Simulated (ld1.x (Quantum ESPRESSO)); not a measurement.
**Pseudopotential generation for Bi: PAW, PBE, scalar-relativistic.**

- Element: Bi
- Generator: ld1.x (Quantum ESPRESSO) 7.5
- Type: PAW
- Functional: PBE
- Relativity: scalar-relativistic
- Frozen core: [Xe] 4f14
- Valence charge: 15
- Reference configuration: 5d10 6s2 6p2 (charge +1)
- Partial waves: 6s (bound): rcut 1.60, rcutus 2.10 bohr; 6s channel at -0.45 Ry: rcut 1.60, rcutus 2.10 bohr; 6p (bound): rcut 2.10, rcutus 2.30 bohr; 6p channel at 1.8 Ry: rcut 2.10, rcutus 2.30 bohr; 5d (bound): rcut 1.30, rcutus 1.80 bohr; 5d channel at -1.25 Ry: rcut 1.30, rcutus 1.80 bohr
- Local potential: all-electron potential smoothed inside 2.00 bohr (lloc = -1)
- Core correction: a·sin(br)/r model core, default radius (ld1.x builds one for every PAW set, though the input has nlcc=.false.)
- Augmentation charge: PSQ, inside the norm-conserving radii

All-electron outer shells of the reference configuration (PBE, scalar-relativistic, ld1.x):

| shell | level (eV) | outermost node (bohr) | outermost maximum (bohr) |
| --- | --- | --- | --- |
| 5p | -104.00 | 0.48 | 0.86 |
| 5d | -35.19 | 0.51 | 1.03 |
| 6s | -22.11 | 0.98 | 1.86 |
| 6p | -11.44 | 1.14 | 2.35 |

(1) Does this generation succeed?

Results:

(1) No. ld1.x (Quantum ESPRESSO) 7.5 stopped with "new_paw_hamiltonian: negative rho": the spherical valence density built from the smooth waves and the augmentation charge turned negative at some radius.

Timing: the run behind this lasted 0.16 s of wall time on one thread (processor not recorded).
